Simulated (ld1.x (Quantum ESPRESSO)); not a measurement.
## PBE PAW dataset for Lu (Z = 71), scalar-relativistic all-electron reference.

* Element: Lu
* Generator: ld1.x (Quantum ESPRESSO) 7.5
* Type: PAW
* Functional: PBE
* Relativity: scalar-relativistic
* Frozen core: [Kr] 4d10
* Valence charge: 25
* Reference configuration: 4f14 5s2 5p6 5d1 6s1 6p0 (charge +1)
* Partial waves: 5s (bound): rcut 2.00, rcutus 2.15 bohr; 6s (bound): rcut 2.00, rcutus 2.15 bohr; 5p (bound): rcut 1.80, rcutus 2.35 bohr; 6p (bound, empty): rcut 1.80, rcutus 2.35 bohr; 5d (bound): rcut 2.65, rcutus 3.25 bohr; 5d channel at 4.65 Ry: rcut 2.65, rcutus 3.25 bohr; 4f (bound): rcut 0.70, rcutus 1.00 bohr; 4f channel at -0.8 Ry: rcut 0.70, rcutus 1.00 bohr
* Local potential: all-electron potential smoothed inside 2.90 bohr (lloc = -1)
* Core correction: Bessel-smoothed model core inside 0.85 bohr
* Augmentation charge: PSQ, inside the norm-conserving radii

All-electron outer shells of the reference configuration (PBE, scalar-relativistic, ld1.x):

```
shell  level (eV)  outermost node (bohr)  outermost maximum (bohr)
   4p     -364.89                   0.25                      0.47
   4d     -198.62                   0.23                      0.48
   5s      -67.77                   0.57                      1.04
   5p      -38.38                   0.61                      1.19
   4f      -16.33                      –                      0.47
   6s      -10.21                   1.41                      2.93
   5d       -7.87                   0.68                      1.80
   6p       -6.02                   1.71                      3.81
```

**Question.** Does the generator finish with these settings?

**Answer.** Yes, a potential is produced and its reference levels are reproduced.

**Question.** Estimate the cutoffs (Ry, on a coarse ladder) from which the occupation-weighted sum of valence levels, in a spherical-Bessel basis at the reference potential, stays within 10 and 1 mRy of its value at 400 Ry.

**Answer.** 200 Ry and over 300 Ry.

**Question.** What does a ghost test show?

**Answer.** No extra level below or beside the all-electron valence levels (s, p, d, f tested).

**Question.** Is the overlap operator S = 1 + Σ q|β⟩⟨β| positive definite (Bessel basis up to 400 Ry)?

**Answer.** Yes: its lowest eigenvalue is 0.09 (p channel).

**Question.** Which valence shell sets the plane-wave cutoff?

**Answer.** 4f: its level needs 200 Ry to come within 1 mRy, against 21 Ry for 6s.

Its largest configuration-test error is -1.8 meV (4f14 5s2 5p6 5d1 6s2 6p0). Test run stopped at test 3 of 7 (negative rho), 1 before it not solved. Not counted: 4f14 5s2 5p6 5d1 6s0 6p0 (solver errors, printed error -6793 eV).

Time and hardware: the run behind this needed 8.4 s on one thread (processor not recorded).
